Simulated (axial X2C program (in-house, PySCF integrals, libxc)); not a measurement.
Worked dissociation energy of McO: PBE0, with spin–orbit coupling

Calculated with an in-house all-electron X2C program for linear molecules (integrals from PySCF). Two-component (2c) means X2C with spin–orbit coupling and atomic mean-field two-electron Coulomb and Gaunt terms. Basis: Mc dyall-cv3z [14s16p11d8f1g], O dyall-av3z [7s6p3d2f] (cores contracted in-house); Gaussian nuclei, density fitting, unrestricted open shells. Masses: Mc 290 u (mass number), O 15.995 u.

Molecular state: Ω = 1/2 (⟨Sz⟩ = -0.41, ⟨Lz⟩ = 0.91 at PBE0).

| Item | Value |
| --- | --- |
| E(Mc) (2M_J = 3) | -50870.560424 hartree |
| E(O) (2M_J = 2) | -75.071371 hartree |
| E(McO) at Re | -50945.718096 hartree |
| ωe | 341.7 cm⁻¹ |

Q: Work out De and D0.

A: De = -50870.560424 + (-75.071371) − (-50945.718096) = 0.08630 hartree = 2.348 eV. The zero-point energy is ωe/2 = 171 cm⁻¹ = 0.021 eV, so D0 = 2.327 eV.

One determinant describes the state; a PBE0 search over occupations chose it and may have missed a lower one. Dissociation energies refer to the lowest single-determinant-based atoms at the same level and basis. Density functionals use the spin component along the axis (collinear). The 2c atoms are single determinants rather than J levels; their spin–orbit lowering is only partly caught, and De is too large by that part. This holds for PBE0. Other states lie close and PBE0, whose exact exchange favours high spin, may order them wrongly; the determinant shown need not be the ground state. The nearest other 2c determinant of the search, Ω = 3/2, lies 0.38 eV up at the distance of the search. The functionals have no current-density term, which raises determinants with orbital currents, atoms included. The determinant is spin-polarised beyond a pure state at some levels (its spin-free form has ⟨S²⟩ too high), which makes Re and μ there less reliable.

Each atomic determinant is the lowest at this level and need not be a pure J level. Totals compare only within one Hamiltonian and basis.

Time and hardware: a run of the calculation behind this (2 atoms in its input) needed 22 s on one thread of Intel Xeon at 2.3 GHz. The host was shared with other jobs, which can slow a run.
